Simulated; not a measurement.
`C[BH][Zn][OH]` → `[CH2]` (triplet) + `[BH2][Zn][OH]` at 600 K and 1 bar (formal loss of a carbene).

Program: an electronic-structure code. Geometries: PBE0-D4/def2-TZVP. ΔE: electronic, gas phase. CBS: MP2 limit from def2 TZ/QZ plus the TZ coupled-cluster correction, frozen cores. This one scheme is used for every species. Triplets are unrestricted, without spin–orbit coupling. Scalar relativity is left out up to krypton. One conformer a species, not always the lowest.

```tsv
species	CCSD(T)/CBS energy (Eh)	H − E (kJ/mol)	S (J/(mol·K))
`C[BH][Zn][OH]`	-1919.40762	216.9	427.7
`[CH2]` (triplet)	-39.09499	66.5	220.8
`[BH2][Zn][OH]`	-1880.12839	127.8	363.2
```

H − E and S are ideal-gas, rigid-rotor, harmonic terms from PBE0-D4/def2-TZVP, for one conformer and one mirror image of each species, with the whole ground term of open shells counted as degenerate. 1 Eh = 2625.50 kJ/mol, R = 8.31446 J/(mol·K).

By hand: ΔE, ΔH, ΔS and ΔG.

ΔE = (-39.09499) + (-1880.12839) − (-1919.40762) = 0.18424 Eh = 483.7 kJ/mol. Δ(H − E) = 66.5 + 127.8 − 216.9 = -22.6, so ΔH = 461.1 kJ/mol. ΔS = 220.8 + 363.2 − 427.7 = 156.3 J/(mol·K). ΔG = 461.1 − 600 × (156.3)/1000 = 367.3 kJ/mol.

By hand: the equilibrium constant, and the temperature at which ΔG would vanish if ΔH and ΔS stayed fixed.

log₁₀ K = −ΔG/(RT ln 10) = -32.0. ΔG = 0 at ΔH/ΔS = 2950 K, far beyond where these terms or the molecules hold.

The number of gas molecules changes by +1, which sets the sign of ΔS. A doubt of 5 kJ/mol in ΔE shifts log₁₀ K by 0.4 here. Other conformers and mirror images would add mixing entropy, several J/(mol·K) or more a flexible species. A triplet takes part, so the spin changes. These are equilibria of isolated gas molecules and say nothing of rates. Largest T1 diagnostic: 0.017 (customary marks: 0.02 for closed shells, 0.045 for open ones).

Wall-clock times of runs on species here (3 to 9 atoms): PBE0-D4/def2-TZVP relaxation (3 runs), 2.4 to 36 s each; PBE0-D4/def2-TZVP vibrational analysis (3 runs), 1.9 to 66 s each. They ran on 2 to 4 threads of various AMD EPYC, Arm Neoverse and Intel Xeon processors. The hosts were shared with other jobs. The program was a development build.
